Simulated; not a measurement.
Two isomers of C3H5FSe: A = `CC(F)C=[Se]`, B = `C/C=C(\F)[SeH]`.

Isolated molecules relaxed with PBE0-D4/def2-TZVP; ΔE leaves out vibrations. CCSD(T)/CBS is the MP2 limit (def2-TZVPP, def2-QZVPP) plus CCSD(T) − MP2 in def2-TZVPP, frozen cores. Functionals use def2-TZVPP. B3LYP here is the variant with VWN-RPA as its local correlation; programs differ in this. For Se outer-core shells are correlated without core-valence functions, which leaves a few kJ/mol of doubt a bond. Scalar relativity is left out up to krypton. Each species was taken in one conformer, which may not be the lowest.

Problem. Which isomer does CCSD(T)/CBS put lower? Give the gap. (An estimate is asked.)

Solution. The program gave: A, by 1.9 kJ/mol. So small a gap doesn't settle the order.

Problem. Give E(B) − E(A) in kJ/mol with HF/def2-TZVPP, r2SCAN-D4, B3LYP-D4, B2PLYP, CCSD/def2-TZVPP, PBE-D4, ωB97M-V. (An estimate is asked.)

Solution. The program gave: HF/def2-TZVPP -7.5, r2SCAN-D4 -10.6, B3LYP-D4 -9.2, B2PLYP -3.0, CCSD/def2-TZVPP -3.1, PBE-D4 -12.7, ωB97M-V -10.8. The order is the other way round with HF/def2-TZVPP, r2SCAN-D4, B3LYP-D4, B2PLYP, CCSD/def2-TZVPP, PBE-D4, ωB97M-V.

Largest T1 diagnostic: 0.014.

In def2-TZVPP, CCSD(T) changes the Hartree–Fock value by +6.9 kJ/mol (the triples alone add +2.5 kJ/mol) and MP2 changes it by +9.7 kJ/mol.

Wall times of runs on species here (10 atoms): PBE-D4/def2-TZVPP single point (2 runs), 2.1 to 2.4 s each; B3LYP-D4/def2-TZVPP single point (2 runs), 3.9 to 4.6 s each; MP2/def2-QZVPP single point (2 runs), 22 to 25 s each; CCSD(T)/def2-TZVPP single point (2 runs), 3 to 3.8 min each. They ran on 4 threads of Arm Neoverse V2. The hosts were shared, so the times are rough. The program was a development build.
